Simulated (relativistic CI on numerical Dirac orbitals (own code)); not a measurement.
# Calculated levels, Ra87+

Computed by Dirac equation for one electron, model QED (radiative potential, 1s self-energy scaled to tabulated hydrogen-like ionisation energies) (own radial code, finite nucleus).

Configuration list: 1s, 2s, 2p, 3s, 3p, 3d, 4s, 4p, 4d, 4f, 5s, 5p, 5d, 5f, 5g, 6s, 6p, 6d. Levels of other configurations are missing.

The lowest level is 1s ²S1/2, with 100 % of that term; Hund's rules for 1s give ²S with J = 1/2, in agreement.

```tsv
No.	Configuration	Term	J	E (eV)	%	Landé g	Lifetime (s)
1	1s	²S	1/2	0	100	1.692	
2	2p	²P°	1/2	88194	100	0.586	2.54e-17
3	2s	²S	1/2	88250	100	1.922	
4	2p	²P°	3/2	91882	100	1.278	2.98e-17
5	3p	²P°	1/2	105699	100	0.631	9.24e-17
6	3s	²S	1/2	105716	100	1.968	1.16e-15
7	3d	²D	3/2	106796	100	0.774	2.11e-16
8	3p	²P°	3/2	106799	100	1.309	9.40e-17
9	3d	²D	5/2	107086	100	1.177	2.48e-16
10	4p	²P°	1/2	111662	100	0.647	2.25e-16
11	4s	²S	1/2	111669	100	1.983	1.81e-15
12	4d	²D	3/2	112120	100	0.785	4.76e-16
13	4p	²P°	3/2	112121	100	1.320	2.17e-16
14	4f	²F°	5/2	112243	100	0.843	1.11e-15
15	4d	²D	5/2	112243	100	1.187	5.64e-16
16	4f	²F°	7/2	112301	100	1.130	1.17e-15
17	5p	²P°	1/2	114355	100	0.654	4.45e-16
18	5s	²S	1/2	114358	100	1.990	2.96e-15
19	5d	²D	3/2	114587	100	0.790	9.05e-16
20	5p	²P°	3/2	114587	100	1.325	4.18e-16
21	5f	²F°	5/2	114650	100	0.848	2.12e-15
22	5d	²D	5/2	114650	100	1.192	1.08e-15
23	5g	²G	7/2	114680	100	0.880	3.75e-15
24	5f	²F°	7/2	114680	100	1.135	2.24e-15
25	5g	²G	9/2	114697	100	1.103	3.84e-15
26	6p	²P°	1/2	115790	100	0.658	7.76e-16
27	6s	²S	1/2	115792	100	1.994	4.66e-15
28	6d	²D	3/2	115923	100	0.793	1.54e-15
29	6p	²P°	3/2	115924	100	1.328	7.17e-16
30	6d	²D	5/2	115960	100	1.194	1.83e-15
```

Energies count from the lowest computed level; ° marks odd parity; lifetimes are radiative, by E1, M1, E2, M2 decay to levels of this space only; some are left blank where a channel outside the calculation adds to the decay or the decay crosses a small, uncertain gap.

A run of the calculation behind this took 1.1 s of wall time on one thread (processor not recorded).
